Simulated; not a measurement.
The numbers below are computed, except where a source is named.
Rg I, 111 electrons, occupied as [Rn] 5f14 6d10 7s1 (a chosen configuration; the ground configuration is not known).

Level of theory: scalar-relativistic Kohn-Sham, AM05, spin-polarised, spherical densities, finite nucleus; open shells are filled with parallel spins first (spin-orbit coupling, left out, can overturn this in heavy ions); Fermi nuclear charge, rms radius 6.05 fm (estimated from 0.836 A^(1/3) + 0.57 fm) (a radial shooting solver on a logarithmic mesh with Libxc functionals).

Energy parts (hartree):
| part | energy |
|---|---|
| total | -45761.0703 |
| kinetic | 60055.8142 |
| electron-nucleus | -121537.5906 |
| Hartree | 16371.9503 |
| exchange-correlation | -651.2442 |

Orbitals (lengths in bohr, moments of r in powers of bohr; <r^-3> diverges for s and p1/2):
orbital  occ.  eigenvalue (hartree)  <r^-3>
1s up       1             -6885.125       -
1s down     1             -6885.125       -
2s up       1             -1395.101       -
2s down     1             -1395.100       -
2p up       3             -1055.630  111000
2p down     3             -1055.630  111000
3s up       1             -372.6765       -
3s down     1             -372.6762       -
3p up       3             -281.9905   29100
3p down     3             -281.9902   29100
3d up       5             -225.7480    2591
3d down     5             -225.7477    2591
4s up       1             -105.5946       -
4s down     1             -105.5943       -
4p up       3             -76.23640    8412
4p down     3             -76.23601    8412
4d up       5             -54.84309   705.3
4d down     5             -54.84269   705.3
4f up       7             -34.81067   165.5
4f down     7             -34.81029   165.5
5s up       1             -26.92396       -
5s down     1             -26.92344       -
5p up       3             -17.15973    2392
5p down     3             -17.15906    2392
5d up       5              -9.40851   176.0
5d down     5              -9.40761   176.1
5f up       7              -2.31691   29.32
5f down     7              -2.31588   29.32
6s up       1              -4.63076       -
6s down     1              -4.62988       -
6p up       3              -2.06504   459.2
6p down     3              -2.06255   460.4
6d up       5              -0.23996   16.70
6d down     5              -0.22611   17.10
7s up       1              -0.31635       -
7s down     0              -0.29305       -

The highest occupied level is 6d down at -6.153 eV. The configuration is held as typed, so some empty levels lie below it. Summed over all electrons, <r^2> = 77.98 bohr^2, which gives a Langevin (diamagnetic) susceptibility term of -61.8 x 10^-6 cm^3/mol. The spin density at the nucleus is 1434 e/bohr^3 (1s 4, 2s 1, 3s 0, 4s -0, 5s 0, 6s 1, 7s 1428). The density falls to 0.001 e/bohr^3 at r = 4.34 bohr. The electron density at the nucleus is 3.685e+07 e/bohr^3 (large components only). Spin moment in Bohr magnetons: 1.

Run time: the calculation behind this took 0.44 s of wall time on one thread (processor not recorded).
